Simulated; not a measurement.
Species: Ts I. Configuration: [Rn] 5f14 6d10 7s2 7p5 (a chosen configuration; the ground configuration is not known). All-electron calculation, Dirac Kohn-Sham, PBE, spin-unpolarised, spherical densities, finite nucleus; open shells fill j = l - 1/2 first; Fermi nuclear charge, rms radius 6.13 fm (estimated from 0.836 A^(1/3) + 0.57 fm). Program: a radial shooting solver on a logarithmic mesh with Libxc functionals.

Spin-orbit splittings of the eigenvalues, e(l+1/2) - e(l-1/2), with zeta = 2 splitting/(2l+1) and mean radii in bohr:

| shell | occ. | splitting (eV) | zeta (eV) | <r> j=l-1/2 | <r> j=l+1/2 |
|---|---|---|---|---|---|
| 2p | 6 | 14030 | 9351 | 0.02801 | 0.04237 |
| 3p | 6 | 3418 | 2279 | 0.09029 | 0.1159 |
| 3d | 10 | 547.7 | 219.1 | 0.09851 | 0.1053 |
| 4p | 6 | 988.5 | 659.0 | 0.2060 | 0.2522 |
| 4d | 10 | 151.0 | 60.42 | 0.2430 | 0.2548 |
| 4f | 14 | 45.08 | 12.88 | 0.2337 | 0.2392 |
| 5p | 6 | 292.3 | 194.8 | 0.4191 | 0.5071 |
| 5d | 10 | 39.90 | 15.96 | 0.5307 | 0.5555 |
| 5f | 14 | 9.145 | 2.613 | 0.6200 | 0.6344 |
| 6p | 6 | 68.31 | 45.54 | 0.8674 | 1.081 |
| 6d | 10 | 6.226 | 2.490 | 1.310 | 1.398 |
| 7p | 5 | 7.583 | 5.055 | 2.217 | 3.185 |

Timing: the run behind this took 0.21 s on one thread of Arm Neoverse V2. The host was shared with other jobs, which can slow a run.
